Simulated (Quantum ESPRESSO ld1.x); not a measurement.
Results of a calculation; reference values are marked as such.
All-electron atom: U43+ in [Kr] 4d10 4f3. Code: ld1.x of Quantum ESPRESSO 7.5. Model: scalar-relativistic Kohn-Sham, LDA (Slater exchange, Perdew-Zunger correlation), spin-polarised, spherical densities, point nucleus; open shells are filled with parallel spins first.

Unscreened Slater integrals over Kohn-Sham orbitals (cm^-1). They are taken over the spin-up orbitals.

integral,value
"F0(4f,4f)",656540
"F2(4f,4f)",351900
"F4(4f,4f)",230750
"F6(4f,4f)",169200
"F0(4f,4d)",623940
"F2(4f,4d)",310880
"F4(4f,4d)",201860
"G1(4f,4d)",315930
"G3(4f,4d)",219110
"G5(4f,4d)",161350
"F0(4f,4p)",625530
"F2(4f,4p)",315710
"G2(4f,4p)",248880
"G4(4f,4p)",183220
"F0(4f,4s)",645830
"G3(4f,4s)",229250
"F0(4d,4d)",606430
"F2(4d,4d)",308810
"F4(4d,4d)",210070
"F0(4d,4p)",607150
"F2(4d,4p)",310810
"G1(4d,4p)",387570
"G3(4d,4p)",247800
"F0(4d,4s)",623870
"G2(4d,4s)",310970
"F0(4p,4p)",609540
"F2(4p,4p)",317070
"F0(4p,4s)",626000
"G1(4p,4s)",419140
"F0(4s,4s)",644660

Derived for the open shells (J is the average intra-shell exchange parameter used in DFT+U). 4f: F4/F2 = 0.656, F6/F2 = 0.481, J = (286 F2 + 195 F4 + 250 F6)/6435 = 29210 cm^-1.

Run time: the calculation behind this took 0.86 s of wall time on one thread (processor not recorded).
